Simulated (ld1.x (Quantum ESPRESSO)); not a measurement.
Transferability test, TM potential for Si

silicon (Si), norm-conserving Troullier–Martins (Kleinman–Bylander form), made with ld1.x (Quantum ESPRESSO) 7.5 (PBE, scalar-relativistic). Core [He], reference 2s2 2p6 3s2 3p2. Waves: 2s (bound): rc 0.90 bohr; 2p (bound): rc 0.75 bohr; 3d channel at 0.2 Ry: rc 0.90 bohr. Local part: all-electron potential smoothed inside 0.65 bohr (lloc = -2). Core correction: Bessel-smoothed model core inside 0.70 bohr.

Occupied shells without a wave of their own: 3p, 3s. They enter only through the test configuration that unscreens the potential, and ld1.x also counts them in the model core charge.

Energies are relative to the spin-unpolarised reference configuration 2s2 2p6 3s2 3p2; without spin polarisation the order of configurations can differ from experiment.

ld1.x takes every shell without a wave as core, so the model core holds the 3p, 3s electrons as well and exchange and correlation see them twice. This cancels in the reference configuration, but the file is broken for other ones, and its errors say nothing about a proper core correction.

```tsv
valence configuration	charge	ΔE all-electron (eV)	error AE − PS (meV)
2s2 2p6 3s2 3p1	+1	7.740	-49
2s2 2p6 3s2 3p0	+2	23.733	-405
2s2 2p6 3s1 3p0	+3	57.704	-1105
2s2 2p6 3s0 3p4	0	13.778	+21
2s2 2p6 3s0 3p0	+4	102.858	-2514
2s2 2p6 3s1 3p2	+1	15.171	+12
2s2 2p5 3s2 3p2	+1	110.046	-155
```

Levels in the configuration 2s2 2p6 3s0 3p0:

| level | all-electron (eV) | pseudo (eV) |
| --- | --- | --- |
| 2s | -192.378 | -192.271 |
| 2p | -148.553 | -148.372 |

Cost: the run behind this took 0.91 s of wall time on one thread (processor not recorded).
